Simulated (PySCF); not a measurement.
Species: C8H13PS.
SMILES with atom numbers: `[CH3:1][CH2:2][P@:3]1(=[S:4])[CH:5]=[CH:6][C@@H:7]([CH3:8])[CH:9]=[CH:10]1`

NICS = −σ at a ghost point: NICS(0) at the centroid of the ring atoms, NICS(1) 1 Å to either side along the normal of their mean plane, zz for the tensor component along that normal. Level: GIAO PBE0/pcSseg-1 (PySCF, non-relativistic, gas phase) on the GFN2-xTB geometry, one conformer.

Ring bond lengths (Å), with Mayer bond orders in brackets: P3–C5 1.801 (0.87), C5–C6 1.327 (1.90), C6–C7 1.498 (1.04), C7–C9 1.498 (1.04), C9–C10 1.327 (1.90), C10–P3 1.801 (0.87).

Q: What do the NICS probes read (ppm)?

A: 
```json
{"ring": "P3–C5–C6–C7–C9–C10", "type": "6-membered ring with P; formal bonds 2 double, 4 single", "NICS(0)": "0.0", "NICS(1), two faces": "-0.6 / -3.2", "NICS(1)zz, two faces": "1.9 / -1.8", "rms pucker (Å)": "0.17", "centre to ring atoms, mean (Å)": "1.52"}
```

Q: What do they say, and how far can they be read as aromaticity?

A: 
- P3–C5–C6–C7–C9–C10: mean NICS(1)zz 0.1 ppm, near zero. P3, C7 have four or more neighbours, so the value isn't read as a sign of a π ring current. The two faces differ by 3.7 ppm, so no symmetry operation interchanges them.

Q: Give the inner angles of the rings and the Hirshfeld charges of the ring atoms.

A: 
- P3–C5–C6–C7–C9–C10: P3 100.9° (+0.337 e), C5 120.8° (-0.102 e), C6 125.2° (-0.018 e), C7 115.1° (-0.021 e), C9 125.2° (-0.018 e), C10 120.9° (-0.102 e); sum 708.0° against 720° for a flat convex ring.

Shape of the structure used: `[CH3:1][CH2:2][P@:3]1(=[S:4])[CH:5]=[CH:6][C@@H:7]([CH3:8])[CH:9]=[CH:10]1`: C1–C2–P3–S4 180°.

Time and hardware: the PBE0/pcSseg-1 NMR shielding run behind this (23 atoms in its input) needed 2.9 min (wall time) on one thread (processor not recorded).
